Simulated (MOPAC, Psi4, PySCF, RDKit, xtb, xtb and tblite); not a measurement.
Two geometries of C₆H₇BO₂, SMILES OB(O)c1ccccc1, relaxed at GFN2-xTB with one dihedral held; other torsions can differ between them too.

Structure A

```
16

O      2.7796    -1.0176    -0.7641
B      1.9109    -0.0453    -0.3110
O      1.2135    -0.2726     0.8190
C      1.6332     1.2890    -1.1111
C      2.3787     1.6277    -2.2417
C      2.1369     2.7979    -2.9377
C      1.1371     3.6590    -2.5175
C      0.3859     3.3443    -1.3971
C      0.6340     2.1743    -0.7037
H      2.6182    -1.3794    -1.6292
H      1.4262    -1.0974     1.2588
H      3.1664     0.9638    -2.5713
H      2.7281     3.0406    -3.8093
H      0.9456     4.5733    -3.0609
H     -0.3935     4.0151    -1.0647
H      0.0526     1.9258     0.1713
```

Structure B

```
16

O     -2.2491    -1.0794     0.8115
B     -1.9644    -0.1730    -0.1735
O     -0.8787     0.6126    -0.0176
C     -2.8913     0.0587    -1.4341
C     -3.9430    -0.8047    -1.7448
C     -4.7454    -0.5925    -2.8512
C     -4.5150     0.4964    -3.6748
C     -3.4756     1.3655    -3.3875
C     -2.6749     1.1457    -2.2822
H     -3.1703    -1.2952     0.9352
H     -0.3724     0.4220     0.7733
H     -4.1307    -1.6659    -1.1161
H     -5.5522    -1.2769    -3.0725
H     -5.1423     0.6649    -4.5384
H     -3.2902     2.2152    -4.0290
H     -1.8619     1.8185    -2.0557
```

Problem. Which is lower in energy at the level PBE0-D3(BJ)/def2-SVP // GFN2-xTB run with Psi4, and by how much?

Solution. B is lower, by 17.42 kJ/mol (dihedral H10–O1–B2–O3: 120° in A, 150° in B).

E(B) − E(A) in kJ/mol at the other levels, on the same two geometries: GFN2-xTB (xtb and tblite) -19.24; PBE0/def2-SVP // GFN2-xTB (Psi4) -17.33; PBE/def2-SVP // GFN2-xTB (Psi4) -17.48; PBE-D3(BJ)/def2-SVP // GFN2-xTB (Psi4) -17.61; UFF // GFN2-xTB (RDKit) 25.38; PM3, restricted, heats of formation // GFN2-xTB (MOPAC) -17.43; PM6, restricted, heats of formation // GFN2-xTB (MOPAC) -12.70; GFN1-xTB // GFN2-xTB (xtb) -14.60; restricted B3LYP/6-31G*, spherical d, density fitting // GFN2-xTB (PySCF) -18.12; restricted Hartree-Fock/LANL2DZ, density fitting // GFN2-xTB (PySCF) -14.70; restricted MP2 (frozen core)/6-31G*, spherical d // GFN2-xTB (PySCF) -19.16; restricted LDA (SVWN5)/6-31G*, spherical d, density fitting // GFN2-xTB (PySCF) -18.93.
